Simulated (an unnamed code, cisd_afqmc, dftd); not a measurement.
Species: CH2S, charge 0, singlet. CH2S (SMILES C=S).
B3LYP-D3(BJ)/def2-TZVP minimum from the unnamed code:
```xyz
4

C     -0.9907     0.1914    -0.1620
S      0.5657    -0.1093     0.0925
H     -1.3280     1.0050    -0.8021
H     -1.7796    -0.4045     0.2939
```
Charge 0, spin multiplicity 1.

Quantity: enthalpy of formation at 298 K (by atomisation, with harmonic B3LYP-D3(BJ) thermal terms and the atoms' measured values of the G2/97 table; no spin-orbit terms), in kJ/mol. Open shells are spin-unrestricted; no spin-orbit coupling. Correlated methods leave the cores frozen. Rows without X2C or -DK are non-relativistic. AFQMC/CISD: phaseless, guided by CISD from CCSD amplitudes; bars are statistical, one sigma. Outlying blocks are dropped, and bars are widened where a walk drifts. Over all cases where full CI ran beside it in this data, AFQMC minus full CI had a median of +0.1 mEh and passed +0.4 mEh in a tenth of the cases. CBS(X,Y): correlation extrapolated as X^-3, Hartree-Fock from the larger set (Q,5: extrapolated as (X+1)exp(-9√X)). A bracket is a step between two methods taken in the basis named. The functionals are non-relativistic, so their misses hold any scalar relativity. Double hybrids freeze cores in their MP2 part. '+ core + X2C': CCSD(T) terms for core correlation (cc-pwCVTZ, 1s frozen past Ne) and scalar relativity (cc-pVTZ-DK). Where a partner has so few electrons that a lower coupled-cluster level is exact, that level stands in. The restricted determinant of CH2S (C=S, singlet) is unstable towards broken spin symmetry in at least one set run.

```csv
level,program,enthalpy of formation at 298 K (kJ/mol),difference against the last row
r2SCAN-D3(BJ)/def2-TZVPD,unnamed code + dftd3,120.5,6.1
PBE0/def2-TZVPD,unnamed code,123.0,8.6
wB97X-V/def2-TZVPD,unnamed code,123.1,8.7
B2GP-PLYP-D3(BJ)/def2-TZVPD,unnamed code + dftd3,141.4,27.0
MP2/cc-pV(D+d)Z,unnamed code,215.1,100.7
MP2/cc-pV(T+d)Z,unnamed code,141.4,27.0
CCSD/cc-pV(5+d)Z,unnamed code,159.9,45.5
CCSDT(Q)/cc-pV(Q+d)Z,unnamed code,134.1,19.7
AFQMC/CISD/cc-pV(D+d)Z,cisd_afqmc,227.9 ± 0.8,113.5
AFQMC/CISD/cc-pV(T+d)Z,cisd_afqmc,160.4 ± 0.9,46.0
"CCSD(T)/CBS(cc-pV(Q+d)Z,cc-pV(5+d)Z) + [AFQMC/CISD - CCSD(T)]/cc-pV(T+d)Z + core + X2C",unnamed code + cisd_afqmc,116.5 ± 0.9,2.1
"CCSD(T)/CBS(cc-pV(Q+d)Z,cc-pV(5+d)Z) + [CCSDT(Q) - CCSD(T)]/cc-pV(Q+d)Z + [CCSDTQ - CCSDT(Q)]/cc-pV(D+d)Z + core + X2C",unnamed code,114.4,0.0
```
